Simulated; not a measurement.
Sg3+, 103 electrons, occupied as [Xe] 4f14 5d10 5f14 6s1 6p6 6d3 7p1 (not the ground configuration). Calculated with a radial shooting solver on a logarithmic mesh with Libxc functionals: Dirac Kohn-Sham, BLYP, spin-unpolarised, spherical densities, finite nucleus; open shells are shared between the two j in proportion to 2j + 1; Fermi nuclear charge, rms radius 5.97 fm (estimated from 0.836 A^(1/3) + 0.57 fm).

Radial electron density D(r) = 4 pi r^2 rho(r):

r (bohr)  D(r) (e/bohr)
0.001752          91.36
0.002432          120.4
0.003376          149.9
0.004686          173.1
0.006505          182.2
0.008958          174.0
0.01244           158.2
0.01726           158.9
0.02396           188.2
0.03327           212.2
0.04618           191.3
0.0636            176.0
0.08828           209.5
0.1226            186.6
0.1701            143.5
0.2362            163.3
0.3278            103.1
0.4515            62.43
0.6268            59.28
0.8701            34.47
1.208             17.21
1.677             6.966
2.309             2.209
3.205            0.7162
4.45             0.1652
6.177           0.01251
8.575         0.0001696

D(r) has 5 maxima, at r = 0.00650, 0.0338, 0.0964, 0.231, 0.534 bohr, and minima at 0.0147, 0.0597, 0.167, 0.462 bohr, inside which lie 2.19, 10.70, 30.30, 63.51 electrons.

The calculation behind this needed 0.22 s of wall time on one thread of Arm Neoverse V2. The host was shared with other jobs, which can slow a run.
